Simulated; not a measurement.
`S[SiH](Cl)CCl`. The species carries charge 0 and has multiplicity 1.

```csv
atom,x (Å),y (Å),z (Å)
S1,1.347,1.755,-0.471
Si2,-0.454,0.691,-0.118
Cl3,-1.669,1.068,-1.726
C4,-0.156,-1.157,-0.024
Cl5,0.867,-1.461,1.409
H6,1.934,1.218,0.615
H7,-1.148,1.130,1.111
H8,0.367,-1.536,-0.902
H9,-1.088,-1.708,0.107
```

Q: List the harmonic frequencies (cm⁻¹, unscaled) at PBE0-D4/def2-TZVP. (Estimate.)

A: the program gave: 77, 107, 148, 166, 228, 231, 489, 571, 674, 684, 725, 783, 801, 855, 1113, 1188, 1423, 2258, 2692, 3092, 3162.

Q: Is this a minimum?

A: Yes, all 21 modes are real.

Q: Give the ideal-gas thermochemistry at 298.15 K and 1 bar (rigid rotor, harmonic oscillator; point group C1, symmetry number 1).

A: Zero-point energy 128.4 kJ/mol; H(298) − E = 151.0 kJ/mol; entropy 373.2 J/(mol·K), of which translation 171.1, rotation 122.2, vibration 79.9; G(298) − E = 39.7 kJ/mol. Modes under 100 cm⁻¹ are hindered rotations or soft bends, so the harmonic entropy is rough.

Q: And at 400, 500, 600, 800 and 1000 K?

A: 
```json
{"T (K)": "400", "H − E (kJ/mol)": "163.2", "S (J/mol/K)": "408.4", "G − E (kJ/mol)": "-0.1"}
{"T (K)": "500", "H − E (kJ/mol)": "176.7", "S (J/mol/K)": "438.4", "G − E (kJ/mol)": "-42.5"}
{"T (K)": "600", "H − E (kJ/mol)": "191.2", "S (J/mol/K)": "464.9", "G − E (kJ/mol)": "-87.7"}
{"T (K)": "800", "H − E (kJ/mol)": "222.7", "S (J/mol/K)": "510.1", "G − E (kJ/mol)": "-185.4"}
{"T (K)": "1000", "H − E (kJ/mol)": "256.5", "S (J/mol/K)": "547.7", "G − E (kJ/mol)": "-291.3"}
```

Wall times of runs on this molecule (9 atoms): PBE0-D4/def2-TZVP relaxation, 34 s; PBE0-D4/def2-TZVP vibrational analysis, 2.5 min. They ran on 4 threads of Arm Neoverse V1 (where recorded). Some hosts were shared, so the times are rough. The program was a development build.
